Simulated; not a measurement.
C6H18Mo2O6⁺, that is Mo2(OMe)6 with one electron fewer. The state is a doublet with charge 1. Geometry r2SCAN-D4/def2-SVP, that of the neutral singlet; atoms count from 1.

```xyz
32

Mo   -0.424    1.271   -0.444
O     0.580    2.477    0.604
C     1.673    2.406    1.481
O    -2.268    1.189   -0.017
C    -3.141    0.258    0.561
O    -0.038    1.258   -2.292
C     0.671    0.440   -3.184
Mo    0.341   -0.695    0.219
O    -0.635   -1.946   -0.813
C    -1.655   -1.918   -1.775
O     2.175   -0.443   -0.278
C     3.103   -1.478   -0.036
O    -0.015   -0.726    2.078
C    -0.628    0.109    3.025
H     2.622    2.495    0.923
H     1.614    3.236    2.207
H     1.694    1.450    2.038
H    -2.628   -0.681    0.847
H    -3.951    0.007   -0.148
H    -3.606    0.688    1.467
H     0.223    0.522   -4.191
H     0.653   -0.623   -2.876
H     1.727    0.759   -3.245
H    -1.884   -0.887   -2.109
H    -2.578   -2.365   -1.363
H    -1.355   -2.513   -2.656
H     3.906   -1.115    0.630
H     2.649   -2.372    0.440
H     3.564   -1.802   -0.986
H    -0.866    1.107    2.610
H     0.041    0.242    3.894
H    -1.565   -0.351    3.387
```

In the def2 sets Mo takes a core potential; there is no spin–orbit coupling.

(1) Estimate the Mulliken populations of the heavy atoms from the PBE0/def2-SVP orbitals of the program.

(2) Where does the spin sit?

(3) And the Mayer bond orders between bonded heavy atoms (over 0.3)?

Answers

(1) 
```
atom  charge (e)  spin (α − β)  d electrons
 Mo1        1.03          0.46         4.11
  O2       -0.51         -0.01            –
  C3        0.11          0.00            –
  O4       -0.51          0.07            –
  C5        0.10          0.01            –
  O6       -0.51         -0.01            –
  C7        0.11          0.00            –
 Mo8        0.77          0.32         4.25
  O9       -0.51          0.01            –
 C10        0.09          0.00            –
 O11       -0.49          0.12            –
 C12        0.09          0.00            –
 O13       -0.51          0.01            –
 C14        0.09          0.00            –
```
Mulliken values and Mayer orders depend strongly on the basis.

(2) Summed by element: Mo 0.77, O 0.19, C 0.01, H 0.02, of 1 unpaired in all. Largest on single atoms: Mo1 0.46, Mo8 0.32, O11 0.12.

(3) Mo1–O2 1.12 (1.89 Å); Mo1–O4 1.13 (1.89 Å); Mo1–O6 1.12 (1.89 Å); Mo1–Mo8 2.29 (2.21 Å); Mo8–O9 1.14 (1.89 Å); Mo8–O11 1.20 (1.92 Å); Mo8–O13 1.14 (1.89 Å); O2–C3 0.89 (1.40 Å); O4–C5 0.89 (1.40 Å); O6–C7 0.89 (1.40 Å); O9–C10 0.89 (1.40 Å); O11–C12 0.86 (1.41 Å); O13–C14 0.89 (1.40 Å).
